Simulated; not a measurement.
Total energies of GaMe2(OH) (C₂H₇GaO) from the program at r2SCAN-D4/def2-TZVP, gas phase (1 Eh = 27.2114 eV = 2625.5 kJ/mol). The reference geometry is relaxed at PBE0-D4/def2-SVP.

```csv
state,geometry,energy (Eh)
charge 0 singlet,reference,-2080.51050
charge 1 doublet,reference,-2080.15963
free Ga atom (doublet),–,-1924.78964
free C atom (triplet),–,-37.83292
free H atom (doublet),–,-0.49993
free O atom (triplet),–,-75.05861
```

Question: Work out the vertical ionisation energy to the doublet.

Answer: E(charge 1 doublet) − E(charge 0 singlet) = -2080.15963 − (-2080.51050) = 0.35087 Eh = 9.55 eV. For comparison, −ε of the highest occupied level is 6.70 eV at this level, 2.85 eV less.

Question: What is the binding energy per atom against free atoms?

Answer: Atoms: 1 × (-1924.78964) + 2 × (-37.83292) + 7 × (-0.49993) + 1 × (-75.05861) = -2079.01360 Eh. Binding: -2079.01360 − (-2080.51050) = 1.49690 Eh = 40.73 eV, or 3.70 eV for each of 11 atoms (no zero-point energy, no counterpoise term).

Run times: of two timed runs behind this (r2SCAN-D4/def2-TZVP single point; inputs of 11 atoms), the shorter needed 1.6 s of wall time and the longer 3.4 s, on 4 threads of Intel Xeon 6975P-C. The hosts were shared, and the program was a development build.
